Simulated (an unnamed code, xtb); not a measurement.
**C5H11N2+: which of two structures lies lower**

We compare a, a singlet given by its coordinates, with b, `[H]/N=C/C/[N+](C)=C\C`, a singlet. Both are isolated ions in the gas phase, relaxed with B3LYP-D3(BJ)/def2-SVP; the shapes shown needn't be the lowest conformers.

a (Å):

```yaml
atoms:
  - { symbol: C, position_ang: [-0.1702, 0.5165, -0.7797] }
  - { symbol: C, position_ang: [-1.3592, 1.1844, 1.2529] }
  - { symbol: C, position_ang: [-2.0878, -0.6370, -0.2338] }
  - { symbol: C, position_ang: [-0.9508, -1.6040, -0.4004] }
  - { symbol: C, position_ang: [1.4449, -1.5243, -0.9942] }
  - { symbol: N, position_ang: [-1.4254, 0.6563, -0.1127] }
  - { symbol: N, position_ang: [0.1296, -0.9750, -0.6872] }
  - { symbol: H, position_ang: [0.6420, 1.0940, -0.3169] }
  - { symbol: H, position_ang: [-0.2059, 0.7366, -1.8626] }
  - { symbol: H, position_ang: [-2.3797, 1.3172, 1.6365] }
  - { symbol: H, position_ang: [-0.8877, 2.1764, 1.2355] }
  - { symbol: H, position_ang: [-0.7984, 0.5332, 1.9538] }
  - { symbol: H, position_ang: [-2.7270, -0.8734, 0.6304] }
  - { symbol: H, position_ang: [-2.7324, -0.7156, -1.1353] }
  - { symbol: H, position_ang: [-0.9911, -2.6966, -0.3447] }
  - { symbol: H, position_ang: [1.7452, -1.1861, -1.9974] }
  - { symbol: H, position_ang: [2.1713, -1.1461, -0.2598] }
  - { symbol: H, position_ang: [1.4149, -2.6204, -0.9638] }
```

Close contacts (Å): C1–N6 1.43, C1–N7 1.52, C2–N6 1.47, C3–C4 1.50, C3–N6 1.46, C4–N7 1.28, C5–N7 1.46, C1–H8 1.10, C1–H9 1.11, C2–H10 1.10, C2–H11 1.10, C2–H12 1.11, C3–H13 1.10, C3–H14 1.11, C4–H15 1.09, C5–H16 1.10, C5–H17 1.10, C5–H18 1.10.

b (Å):

```xyz
18

C    -1.3384   -1.1588    0.9018
C    -0.0550   -0.7306    0.3176
C     2.0746   -0.9066   -0.7953
C     0.6981   -2.9290   -0.3648
C    -0.2146   -3.2078   -1.5491
N     0.8712   -1.4821   -0.1759
N    -0.8683   -2.2663   -2.0796
H    -2.1445   -0.7320    0.2795
H    -1.4783   -2.2430    0.9629
H    -1.4445   -0.7037    1.9011
H     0.1593    0.3449    0.3073
H     2.0837    0.1807   -0.6569
H     2.9679   -1.3496   -0.3337
H     2.0587   -1.1412   -1.8696
H     1.6882   -3.3780   -0.5268
H     0.2880   -3.3869    0.5485
H    -0.2440   -4.2671   -1.8607
H    -1.4503   -2.5856   -2.8609
```

Energies in hartree; the thermal terms are from GFN2-xTB frequencies at re-optimised GFN2-xTB minima (ideal gas, soft modes damped towards free rotors, one conformer each, 298.15 K, 1 atm) and include the zero-point energy:

|  | a | b |
| --- | --- | --- |
| E, CCSD(T)/def2-SVP | −305.296164 | −305.302443 |
| E, MP2/def2-SVP | −305.186093 | −305.190478 |
| E, MP2/def2-TZVPP | −305.747001 | −305.750716 |
| zero-point energy | 0.156794 | 0.155017 |
| H(298 K) − E | 0.165313 | 0.164698 |
| G(298 K) − E | 0.125389 | 0.122030 |

**Question.** Correct the CCSD(T) difference for the basis set by the MP2 change, then work out ΔE, ΔE₀, ΔH and ΔG for a → b in kJ/mol (1 Eh = 2625.50 kJ/mol) and the equilibrium ratio [b]/[a].

**Answer.** 1. Differences b − a: CCSD(T) −0.006279, MP2 in the small set −0.004385, MP2 in the large set −0.003715 Eh.
2. ΔE = −0.006279 + (−0.003715 − (−0.004385)) = −0.005609 Eh = −14.73 kJ/mol.
3. ΔE₀ = ΔE + ΔZPE = −0.005609 + (−0.001777) Eh = −19.39 kJ/mol.
4. ΔH = ΔE + (−0.000615) Eh = −16.34 kJ/mol.
5. ΔG = ΔE + (−0.003359) Eh = −23.55 kJ/mol, so ΔS = (ΔH − ΔG)/T = +24.2 J/(mol K).
6. kT = 0.9442 mEh, so K = [b]/[a] = exp(−ΔG/kT) = exp(+9.50) ≈ 1.3 × 10^4.

Structure b is favoured at this temperature. An error of 4 kJ/mol in ΔG would change K by a factor of 5. GFN2-xTB, HF/STO-3G gave ΔE the other sign. Mirror images and further conformers aren't counted.

Other levels gave ΔE = +84.0 (GFN2-xTB); +129.7 (HF/STO-3G, GFN2-xTB geometries); −5.2 (r2SCAN-D4/def2-SVP, GFN2-xTB geometries); −13.1 (B3LYP-D3(BJ)/def2-SVP); −9.1 (HF/def2-SVP); −11.5 (MP2/def2-SVP); −16.5 (CCSD(T)/def2-SVP) kJ/mol. The correlated steps freeze 7 core orbitals. Programs: unnamed code, xtb 6.7.1.

Wall-clock times with 18 atoms in the input: unnamed code (10 runs), 0.2 to 37 s each. They ran on 4 threads of Arm Neoverse V1. The times give a sense of scale. The hosts were shared, and the unnamed code was a development build.
